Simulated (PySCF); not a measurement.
CdS (SMILES [S]=[Cd]), singlet, at a GFN2-xTB geometry (such geometries of metal compounds can be far from the true shape) (core potentials on Cd).

PySCF was given this input:
```python
from pyscf import gto, scf, dft, tdscf

mol = gto.M(
    atom='''
Cd   -0.000000   -0.000000   -0.559200
S     0.000000    0.000000    1.677600
''',
    basis='def2-svp',
    ecp={'Cd': 'def2-svp'},
    charge=0,
    spin=0,
    verbose=4,
)

mf = dft.RKS(mol)
mf.xc = 'bhandhlyp'
mf.kernel()
td = mf.TDA()
td.nstates = 5
td.kernel(x0=td.get_init_guess(mf, 13), nstates=5)
td.analyze(verbose=3)
```

Q: Give the excitation energies found at the level BHANDHLYP/def2-SVP, TDA (PySCF).

A: 0.76, 0.76, 3.74, 4.48, 4.57 eV

Q: Give the HOMO-LUMO gap at the level BHANDHLYP/def2-SVP, TDA.

A: 3.81 eV

Q: Estimate the number of basis functions that BHANDHLYP/def2-SVP, TDA returns for this input.

A: 49

Q: Estimate the Mulliken (on the basis functions themselves) charges in atom order that BHANDHLYP/def2-SVP, TDA returns for this input.

A: Cd1 0.36, S2 -0.36

Q: What total energy does BHANDHLYP/def2-SVP, TDA give?

A: -565.6562 Eh
